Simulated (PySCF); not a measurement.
B3LYP has the VWN-RPA correlation part, as in Gaussian. 

Computed with B3LYP-D3(BJ)/def2-TZVP // PBE0-D4/def2-TZVP (PySCF 2.14.0).

```python
import json, numpy as np
from pyscf import gto, dft
from fastk import lowrank_exchange
atoms = """
O     -1.118363    -0.927555    -0.013144
Al     0.041898     0.293709    -0.006361
O      1.678653    -0.082020     0.059702
Br    -0.540461     2.455061    -0.084682
H     -2.057887    -0.755820    -0.049691
H      1.996159    -0.983374     0.094176
"""
def scf(charge, spin, dm0=None):
    mol = gto.M(atom=atoms, basis='def2-tzvp', ecp={}, charge=charge, spin=spin, verbose=4, max_memory=3780)
    mf = dft.KS(mol, xc='b3lyp').density_fit(auxbasis="def2-universal-jkfit")
    mf.disp = 'd3bj'
    mf.grids.level = 3
    mf.conv_tol = 1e-8
    mf.max_cycle = 60
    mf.kernel(dm0)
    if not mf.converged:
        mf = mf.newton().run(mf.mo_coeff, mf.mo_occ).undo_soscf()
    return mf
mf = scf(0, 0)
lowrank_exchange(mf)  # same exchange matrices as the stock routine, built faster for response steps
e, occ = np.ravel(mf.mo_energy), np.ravel(mf.mo_occ)
ev = 27.211386245988
occupied, empty = np.sort(e[occ > 0]) * ev, np.sort(e[occ == 0]) * ev
print("highest occupied levels (eV):", np.round(occupied[-6:], 3))
print("lowest empty levels (eV):", np.round(empty[:6], 3))
res = dict(converged=bool(mf.converged), energy=mf.e_tot, dispersion=float(mf.get_dispersion()) if mf.do_disp() else 0.0, nlc=bool(mf.do_nlc()), nao=mf.mol.nao, cycles=mf.cycles,
           occupied=occupied[-8:].tolist(), empty=empty[:8].tolist(), dipole=mf.dip_moment().tolist(), s2=float(mf.spin_square()[0]),
           mulliken=mf.mulliken_pop(verbose=3)[1].tolist(), meta_lowdin=mf.mulliken_meta(verbose=3)[1].tolist())
mf.grids = dft.gen_grid.Grids(mf.mol).set(level=1).build()  # coarser grid for the response steps
for singlet, n in ((True, 6), (False, 3)):
    td = mf.TDA(); td.singlet = singlet; td.nstates = n; td.conv_tol = 1e-4; td.kernel(); td.analyze(verbose=3)
    res["singlets" if singlet else "triplets"] = dict(e=(td.e * ev).tolist(), converged=np.ravel(td.converged).tolist(), f=td.oscillator_strength().tolist() if singlet else None)
json.dump(res, open("result.json", "w"))
```

Output (fastk is a local helper that only speeds up exchange builds; the second block of atomic charges is the meta-Löwdin one):

```
nuclear repulsion = 298.467612029668
number of shells = 59
number of NR pGTOs = 274
number of NR cGTOs = 159
basis = def2-tzvp
ecp = {}

******** <class 'pyscf.df.df_jk.DFRKS'> ********
method = DFRKS
initial guess = minao
damping factor = 0
level_shift factor = 0
DIIS = <class 'pyscf.scf.diis.CDIIS'>
diis_start_cycle = 1
diis_space = 8
diis_damp = 0
SCF conv_tol = 1e-08
SCF conv_tol_grad = None
SCF max_cycles = 60
direct_scf = False
XC library pyscf.dft.libxc version 7.1.2
    S. Lehtola, C. Steigemann, M. J. T. Oliveira, and M. A. L. Marques,  SoftwareX 7, 1–5 (2018)
XC functionals = b3lyp
    P. J. Stephens, F. J. Devlin, C. F. Chabalowski, and M. J. Frisch,  J. Phys. Chem. 98, 11623 (1994)
radial grids:
    Treutler-Ahlrichs [JCP 102, 346 (1995); DOI:10.1063/1.469408] (M4) radial grids

becke partition: Becke, JCP 88, 2547 (1988); DOI:10.1063/1.454033
grids dens level: 3
symmetrized grids: False
small_rho_cutoff = 0
Initial guess from minao.
tot grids = 87384
******** <class 'pyscf.df.df.DF'> ********
auxbasis = def2-universal-jkfit
Calc dispersion correction with DFTD3.
Parameters: xc=b3lyp, version=d3bj, atm=False
init E= -2967.69744045416
  HOMO = -0.340158486198163  LUMO = -0.0945832236107123  gap/eV = 6.68244
cycle= 1 E= -2968.30989646202  delta_E= -0.612  |g|= 1.22  |ddm|= 2.21
  HOMO = -0.143525857611161  LUMO = -0.0101260987881844  gap/eV = 3.62999
cycle= 2 E= -2967.61125172092  delta_E= 0.699  |g|= 2.23  |ddm|= 1.67
  HOMO = -0.287696676484259  LUMO = -0.0430778940154866  gap/eV = 6.65642
cycle= 3 E= -2968.55755328333  delta_E= -0.946  |g|= 0.141  |ddm|= 1.21
  HOMO = -0.314392746073108  LUMO = -0.0411290465245495  gap/eV = 7.43588
cycle= 4 E= -2968.56174654349  delta_E= -0.00419  |g|= 0.0393  |ddm|= 0.142
  HOMO = -0.305461228240498  LUMO = -0.040712053761167  gap/eV = 7.20419
cycle= 5 E= -2968.56205883793  delta_E= -0.000312  |g|= 0.0268  |ddm|= 0.0545
  HOMO = -0.306596805199893  LUMO = -0.0401841483883943  gap/eV = 7.24946
cycle= 6 E= -2968.5621718325  delta_E= -0.000113  |g|= 0.00543  |ddm|= 0.0164
  HOMO = -0.306939858449722  LUMO = -0.0402225095711325  gap/eV = 7.25775
cycle= 7 E= -2968.56217613923  delta_E= -4.31e-06  |g|= 0.00211  |ddm|= 0.00361
  HOMO = -0.306790148653396  LUMO = -0.0402911778503621  gap/eV = 7.25181
cycle= 8 E= -2968.56217695828  delta_E= -8.19e-07  |g|= 0.000181  |ddm|= 0.00133
  HOMO = -0.306772968246266  LUMO = -0.0402681789615797  gap/eV = 7.25196
cycle= 9 E= -2968.56217696538  delta_E= -7.1e-09  |g|= 6.28e-05  |ddm|= 0.000221
  HOMO = -0.306783460233266  LUMO = -0.0402772878447829  gap/eV = 7.25200
Extra cycle  E= -2968.56217696533  delta_E= 4.82e-11  |g|= 6.31e-05  |ddm|= 0.000105
converged SCF energy = -2968.56217696533
highest occupied levels (eV): [-9.766 -9.692 -9.522 -9.102 -8.473 -8.348]
lowest empty levels (eV): [-1.096 -0.075  0.861  1.362  2.435  3.114]
Calc dispersion correction with DFTD3.
Parameters: xc=b3lyp, version=d3bj, atm=False
Dipole moment(X, Y, Z, Debye): -0.85262, -1.51748,  0.01134
 ** Mulliken atomic charges  **
charge of    0O =     -0.52824
charge of    1Al =      0.66609
charge of    2O =     -0.52427
charge of    3Br =     -0.24547
charge of    4H =      0.31595
charge of    5H =      0.31594
 ** Mulliken atomic charges  **
charge of    0O =     -0.78196
charge of    1Al =      1.15340
charge of    2O =     -0.77584
charge of    3Br =     -0.30822
charge of    4H =      0.35700
charge of    5H =      0.35562
tot grids = 28992

******** <class 'pyscf.tdscf.rks.TDA'> for <class 'pyscf.df.df_jk.DFRKS'> ********
nstates = 6 singlet
deg_eia_thresh = 1.000e-03
wfnsym = None
conv_tol = 0.0001
eigh lindep = 1e-12
eigh level_shift = 0
eigh max_cycle = 100

Excitation energies (eV)
[6.25335315 6.32239011 6.77483419 7.13943166 7.33707808 7.54969677]

** Singlet excitation energies and oscillator strengths **
Excited State   1:      6.25335 eV    198.27 nm  f=0.0266
Excited State   2:      6.32239 eV    196.10 nm  f=0.0109
Excited State   3:      6.77483 eV    183.01 nm  f=0.0002
Excited State   4:      7.13943 eV    173.66 nm  f=0.0000
Excited State   5:      7.33708 eV    168.98 nm  f=0.0210
Excited State   6:      7.54970 eV    164.22 nm  f=0.0360

******** <class 'pyscf.tdscf.rks.TDA'> for <class 'pyscf.df.df_jk.DFRKS'> ********
nstates = 3 triplet
deg_eia_thresh = 1.000e-03
wfnsym = None
conv_tol = 0.0001
eigh lindep = 1e-12
eigh level_shift = 0
eigh max_cycle = 100

Excitation energies (eV)
[5.9837713  6.06847345 6.4590435 ]

** Triplet excitation energies and oscillator strengths **
Excited State   1:      5.98377 eV    207.20 nm  f=0.0000
Excited State   2:      6.06847 eV    204.31 nm  f=0.0000
Excited State   3:      6.45904 eV    191.95 nm  f=0.0000
```

Cost: around 60 core-seconds (rough).
